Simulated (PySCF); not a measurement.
One of the candidates below gave these computed data.

All candidates are C3H13NOSi3.

- 1H NMR: chemical shifts (computed TMS as zero) by class: 4.93 (1 H), 4.13 (3 H), 3.43 (3 H), 3.15 (1 H), 2.21 (1 H), 0.69 (1 H), 0.55 (2 H), 0.53 (1 H) ppm [GIAO PBE0/pcSseg-1]
- 13C NMR: chemical shifts (computed TMS as zero) by class: 261.9 (1 C), 46.6 (1 C), 4.0 (1 C) ppm [GIAO PBE0/pcSseg-1]
- NMR, other nuclei: isotropic shieldings of nuclei other than C and H, by class: 257 (1 N), -428 (1 O), 401 (1 Si), 428 (1 Si), 469 (1 Si) ppm [GIAO PBE0/pcSseg-1]
- Dipole: 2.76 D [PBE0/pcSseg-1]
- Rotational structure: rotational constants A, B, C: 2.042, 0.574, 0.510 GHz [GFN2-xTB]

Gas-phase values; electronic properties from PySCF, density fitting. Levels stand in brackets. Geometry: GFN2-xTB, one conformer, isolated molecule. NMR classes are plain means over equivalent atoms (diastereotopic ones count apart unless rotation or inversion swaps them), as if these changed places fast.

Question: Which candidate is it?
A. `COC[Si@H]1N[SiH2]C[SiH2]1`
B. `CC(=O)N[Si](C)([SiH3])[SiH3]`
C. `N[Si@H]([SiH3])C(=O)CC[SiH3]`
D. `CC(=O)[Si@H](N)C[SiH2][SiH3]`
E. `C=NC[SiH2][Si@@H](O)C[SiH3]`

Answer: C. It is `N[Si@H]([SiH3])C(=O)CC[SiH3]`. Numbering: `[NH2:1][Si@H:2]([SiH3:3])[C:4](=[O:5])[CH2:6][CH2:7][SiH3:8]`. Its formula, C3H13NOSi3, gives 1 degree of unsaturation: 0 rings and 1 π bond in the structure found. 3 carbons fall into 3 classes; from least to most shielded: carbonyl carbon [C4] (261.9 ppm), sp3 carbon next to a carbonyl [C6] (46.6 ppm), sp3 carbon bound to silicon [C7] (4.0 ppm). Hydrogen classes from least to most shielded: 1 H on an SiH silicon, Si2 (4.93 ppm), 3 H on an SiH3 silicon, Si8 (4.13 ppm, a mean of values up to 0.7 ppm apart in this geometry), 3 H on an SiH3 silicon, Si3 (3.43 ppm), 1 H on an sp3 carbon next to a carbonyl, C6 (3.15 ppm), 1 H on an sp3 carbon next to a carbonyl, C6 (2.21 ppm), 1 H on an sp3 carbon bound to silicon, C7 (0.69 ppm), 2 H on a silicon-bound nitrogen, N1 (0.55 ppm), 1 H on an sp3 carbon bound to silicon, C7 (0.53 ppm). The other shieldings belong to: 257 ppm, silicon-bound nitrogen [N1]; -428 ppm, carbonyl oxygen [O5]; 401 ppm, SiH silicon [Si2]; 428 ppm, SiH3 silicon [Si8]; 469 ppm, SiH3 silicon [Si3]. The optimised geometry has point group C1 and is an asymmetric top.

The others, at the same levels:
- `C=NC[SiH2][Si@@H](O)C[SiH3]` fails: its computed 13C shifts are 154.8 (1 C), 53.2 (1 C), -2.7 (1 C) ppm, 1H shifts are 7.66 (1 H), 7.02 (1 H), 5.52 (1 H), 4.88 (1 H), 4.19 (1 H), 3.98 (1 H), 3.84 (3 H), 3.72 (1 H), 3.63 (1 H), 0.67 (1 H), 0.30 (1 H) ppm and rotational constant A is 2.469 GHz (against 2.042 GHz).
- `CC(=O)N[Si](C)([SiH3])[SiH3]` fails: its computed 13C shifts are 180.2 (1 C), 23.8 (1 C), -0.2 (1 C) ppm, 1H shifts are 4.41 (1 H), 3.51 (6 H), 2.05 (3 H), 0.34 (3 H) ppm and rotational constant A is 1.180 GHz (against 2.042 GHz).
- `COC[Si@H]1N[SiH2]C[SiH2]1` fails: its computed 13C shifts are 70.9 (1 C), 65.2 (1 C), -16.6 (1 C) ppm, 1H shifts are 5.20 (1 H), 5.15 (1 H), 5.11 (1 H), 4.16 (1 H), 4.07 (1 H), 3.46 (3 H), 3.18 (1 H), 3.04 (1 H), 0.25 (1 H), 0.20 (1 H), -0.38 (1 H) ppm and rotational constant A is 1.666 GHz (against 2.042 GHz).
- `CC(=O)[Si@H](N)C[SiH2][SiH3]` fails: its computed 13C shifts are 245.0 (1 C), 38.6 (1 C), -3.8 (1 C) ppm, 1H shifts are 4.98 (1 H), 4.06 (1 H), 3.94 (1 H), 3.51 (3 H), 2.38 (3 H), 0.71 (2 H), 0.00 (1 H), -0.17 (1 H) ppm and rotational constant A is 2.496 GHz (against 2.042 GHz).

Each candidate is one conformer, not necessarily the lowest. Dipoles, sizes and rotational constants follow the conformer. The torsions of the flexible species, by atom-mapped SMILES:
- `[NH2:1][Si@H:2]([SiH3:3])[C:4](=[O:5])[CH2:6][CH2:7][SiH3:8]`: N1–Si2–C4–O5 23°, Si2–C4–C6–C7 -154°, C4–C6–C7–Si8 -42°, H–N1–Si2–Si3 179°, H–N1–Si2–Si3 42°
- `[CH3:1][C:2](=[O:3])[NH:4][Si:5]([CH3:6])([SiH3:7])[SiH3:8]`: C1–C2–N4–Si5 180°, C2–N4–Si5–C6 180°
- `[CH3:1][C:2](=[O:3])[Si@H:4]([NH2:5])[CH2:6][SiH2:7][SiH3:8]`: C1–C2–Si4–N5 155°, C2–Si4–C6–Si7 179°, Si4–C6–Si7–Si8 -178°, H–N5–Si4–C2 31°, H–N5–Si4–C2 173°

The conformers of `C=NC[SiH2][Si@@H](O)C[SiH3]` and `COC[Si@H]1N[SiH2]C[SiH2]1` aren't listed.

Time and hardware: 5 timed runs behind this (PBE0/pcSseg-1 NMR shielding; inputs of 21 atoms) took 51 s to 2 min of wall time each (median 68 s), on one thread of various Arm Neoverse and Intel Xeon processors. The hosts were shared with other jobs, which can slow a run.
